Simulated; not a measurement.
The gradient vanishes at this geometry of ZrO2 (point group D∞h).

```xyz
3

Zr     0.0000     0.0000     0.0000
O      0.0000     0.0000     1.8656
O      0.0000     0.0000    -1.8656
```
Charge 0, spin multiplicity 1.

Task: Minimum or saddle, according to PBE/def2-TZVP with def2 ECPs, restricted as run?

Result: Saddle of order 2, 363i, 363i cm⁻¹. Harmonic wavenumbers (cm⁻¹): 363i, 363i, 680, 827. The lowest imaginary mode moves mainly O2, O3. Stepping along it and relaxing lowers the energy by 56.7 kcal/mol: the bonds are kept, in a shape that is bent, 107° (that point against this one: O–Zr 1.78 against 1.87 Å; sorted bond angles differing by up to 73°), and the point group is then C2v (minimum).
